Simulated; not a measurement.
A set of 12 reactions (silylene extrusion), with CCSD(T)/CBS values in kJ/mol:

```
                                            reaction     ΔE
          `NC(=O)[SiH2]CCl` → `NC(=O)CCl` + `[SiH2]`  228.4
                    `C[Si](F)(S)S` → `C[Si]F` + `SS`  375.2
`N[SiH2][Al]([OH])[Cl]` → `[OH][AlH][Cl]` + `N[SiH]`  150.7
   `O[SiH2]N[Si](O)(O)O` → `N[Si](O)(O)O` + `O[SiH]`  266.5
    `C[Si@H](O)[Si@H](O)F` → `C[SiH](O)O` + `F[SiH]`  181.1
        `F[SiH](Cl)[GeH3]` → `[F][GeH3]` + `[SiH]Cl`  294.9
                    `C[Si](F)(F)I` → `F[Si]F` + `CI`  287.7
                    `C[Si](C)(N)S` → `CC` + `N[Si]S`  173.6
                       `O[SiH](F)F` → `F[Si]F` + H₂O  264.6
          `C[Si](O)([SiH3])S` → `C[SiH3]` + `O[Si]S`  150.5
`O[SiH2]/C=C\[SiH](O)O` → `O/C=C/[SiH2]O` + `O[SiH]`  354.1
          `CO[SiH]([SiH3])S` → `CO[SiH3]` + `[SiH]S`  179.0
```

Gas-phase electronic energies from the program, PBE0-D4/def2-TZVP geometries. CCSD(T)/CBS is the MP2 limit (def2-TZVPP, def2-QZVPP) plus CCSD(T) − MP2 in def2-TZVPP, frozen cores. This one scheme is used for every species. Double bonds are as drawn, so ΔE can hold a change between cis and trans. Functionals use def2-TZVPP. B3LYP here is the variant with VWN-RPA as its local correlation; programs differ in this. Elements past krypton have def2 core potentials. For Ge, I outer-core shells are correlated without core-valence functions, which leaves a few kJ/mol of doubt a bond. Scalar relativity is left out up to krypton. One conformer a species, not always the lowest.

Problem. Give the mean, mean absolute and largest difference (level minus CCSD(T)/CBS, kJ/mol) for: r2SCAN-D4, PBE0-D4, B3LYP-D4, ωB97M-V, B2PLYP, r2SCAN, PBE0, B3LYP, MP2/def2-TZVPP, SCS-MP2/def2-TZVPP, MP2/def2-QZVPP, SCS-MP2/def2-QZVPP, HF/CBS(def2), CCSD/CBS(def2). (Best estimate.)

Solution. The program gave:
| level | mean | mean absolute | largest |
| --- | --- | --- | --- |
| r2SCAN-D4 | 15.1 | 15.1 | 22.6 |
| PBE0-D4 | 8.7 | 9.9 | 19.6 |
| B3LYP-D4 | -8.8 | 8.8 | -14.2 |
| ωB97M-V | -9.6 | 9.6 | -13.2 |
| B2PLYP | -11.8 | 11.8 | -16.8 |
| r2SCAN | 12.1 | 12.2 | 20.0 |
| PBE0 | -0.8 | 6.1 | -20.2 |
| B3LYP | -26.0 | 26.0 | -36.2 |
| MP2/def2-TZVPP | 9.7 | 9.7 | 21.9 |
| SCS-MP2/def2-TZVPP | -2.5 | 4.8 | -10.0 |
| MP2/def2-QZVPP | 13.2 | 13.2 | 22.9 |
| SCS-MP2/def2-QZVPP | 1.4 | 3.6 | 9.2 |
| HF/CBS(def2) | -15.6 | 18.9 | -28.9 |
| CCSD/CBS(def2) | -2.1 | 2.4 | -5.6 |

The largest T1 diagnostic in the set is 0.016, for `[SiH]S` (customary mark 0.02).

CCSD(T)/CBS is a level of theory with its own doubt, and the functionals carry their triple-zeta basis error, so these figures describe this set and don't rank the functionals.

Wall times of runs on species here (3 to 15 atoms): PBE0-D4/def2-TZVPP single point (34 runs), 0.2 to 14 s each on 2 to 4 threads, plus one NVIDIA H100 GPU for 3 of the runs; B97M-V/def2-TZVPP single point (26 runs), 0.55 to 26 s each on 2 to 4 threads; PBE0-D4/def2-TZVP relaxation (34 runs), 0.8 s to 4.1 min each on 2 to 4 threads, plus one NVIDIA H100 GPU for 4 of the runs; CCSD(T)/def2-QZVPP single point (15 runs), 1.4 s to 9 min each on 2 to 4 threads. They ran on various AMD EPYC and Arm Neoverse processors (where recorded). Some hosts and some GPUs were shared, and the program was a development build.
